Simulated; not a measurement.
Stepwise reaction of `C[O][Ga]([OH])[O]C` with hydrogen, as a gas-phase model of exchange steps in deposition or etching. ΔE in kJ/mol.

Isolated molecules relaxed with PBE0-D4/def2-TZVP; ΔE leaves out vibrations. CCSD(T)/CBS adds triple-zeta CCSD(T) − MP2 to the extrapolated MP2 energy (def2 sets, frozen cores). This one scheme is used for every species. DFT in def2-TZVPP. B3LYP here is the variant with VWN-RPA as its local correlation; programs differ in this. For Ga outer-core shells are correlated without core-valence functions, which leaves a few kJ/mol of doubt a bond. Scalar relativity is left out up to krypton. One conformer a species, not always the lowest.

```
step                                             reaction  PBE-D4  B3LYP-D4  ωB97M-V  CCSD(T)/CBS
   1  `C[O][Ga]([OH])[O]C` + H₂ → `C[O][GaH][OH]` + CH₃OH    19.2      23.6     19.3         26.4
   2          `C[O][GaH][OH]` + H₂ → `[OH][GaH2]` + CH₃OH    40.0      42.8     38.3         45.1
```

Problem. By hand: ΔE of the 2 steps together at CCSD(T)/CBS.

Solution. (26.4) + (45.1) = 71.5 kJ/mol, or 35.8 kJ/mol a step.

In ΔE each step is higher than the one before. All are uphill at CCSD(T)/CBS. PBE-D4 differs from CCSD(T)/CBS by -7.2 to -5.1 kJ/mol a step. Isolated molecules leave out the surface, adducts and barriers. Largest T1 diagnostic: 0.015.

Wall-clock times of runs on species here: PBE0-D4/def2-TZVP vibrational analysis (4 runs), 0.15 s to 2.4 min each. They ran on 2 threads of AMD EPYC 7R13 (where recorded), plus one NVIDIA H100 GPU for one of the runs. Some shared hosts and GPUs; development build.
